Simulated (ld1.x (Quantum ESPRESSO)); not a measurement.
**Logarithmic derivatives: radium (Ra), RRKJ**

radium, norm-conserving RRKJ (Kleinman–Bylander form), made with ld1.x (Quantum ESPRESSO) 7.5 (Wu–Cohen, scalar-relativistic). Core [Xe] 4f14 5d10, reference 6s2 6p6 6d0 7s2 7p0. Waves: 6s (bound): rc 2.30 bohr; 6d (bound, empty): rc 4.20 bohr; 6p (bound): rc 2.15 bohr. Local part: the p channel. Core correction: a·sin(br)/r model core inside 1.10 bohr. rho0 = 0.01.

Occupied shells without a wave of their own: 7s. They enter only through the test configuration that unscreens the potential, and ld1.x also counts them in the model core charge.

The phase is arctan(r·u′/u) with u = r·R(r), unwrapped; energies in Ry, scanned from -5 to 5 Ry. A pole is an energy at which the radial function vanishes at the test radius. The pseudo phase is shifted by a multiple of π to meet the all-electron one at the reference energy, and phase errors are pseudo minus all-electron; the curves can meet again beyond the range given. Levels narrower than the energy grid can be missing from the lists of poles.

```csv
channel,radius (bohr),reference energy (Ry),"poles, all-electron","poles, pseudo",unbroken range about the reference energy with phases within 0.05 rad,phase error 1 Ry above the reference energy (rad)
s,4.56,-2.57,"0.43, 3.53","0.38, 3.14",below -0.4,-0.000
p,4.56,-1.22,"-1.19, 1.20, 4.57","-1.19, 1.17, 4.31",below 2.2,-0.003
d,4.56,-0.10,"0.21, 2.51","0.21, 2.46",below 3.4,-0.004
```

ld1.x takes every shell without a wave as core, so the model core holds the 7s electrons as well and exchange and correlation see them twice. This cancels in the reference configuration, but the file is broken for other ones, and its errors say nothing about a proper core correction.

Phases in the s channel:

| E (Ry) | all-electron | pseudo |
| --- | --- | --- |
| -5.00 | 1.468 | 1.468 |
| -4.48 | 1.462 | 1.462 |
| -3.96 | 1.454 | 1.454 |
| -3.44 | 1.444 | 1.444 |
| -2.92 | 1.430 | 1.430 |
| -2.40 | 1.417 | 1.417 |
| -1.88 | 1.388 | 1.388 |
| -1.36 | 1.340 | 1.339 |
| -0.84 | 1.218 | 1.216 |
| -0.32 | 0.134 | 0.039 |
| 0.20 | -1.469 | -1.490 |
| 0.72 | -1.651 | -1.673 |
| 1.24 | -1.819 | -1.898 |
| 1.76 | -2.878 | -3.868 |
| 2.28 | -4.456 | -4.554 |
| 2.80 | -4.625 | -4.670 |
| 3.32 | -4.692 | -4.733 |
| 3.84 | -4.739 | -4.799 |
| 4.36 | -4.789 | -4.952 |
| 4.88 | -4.873 | -7.102 |

The run behind this took 1.8 s of wall time on one thread (processor not recorded).
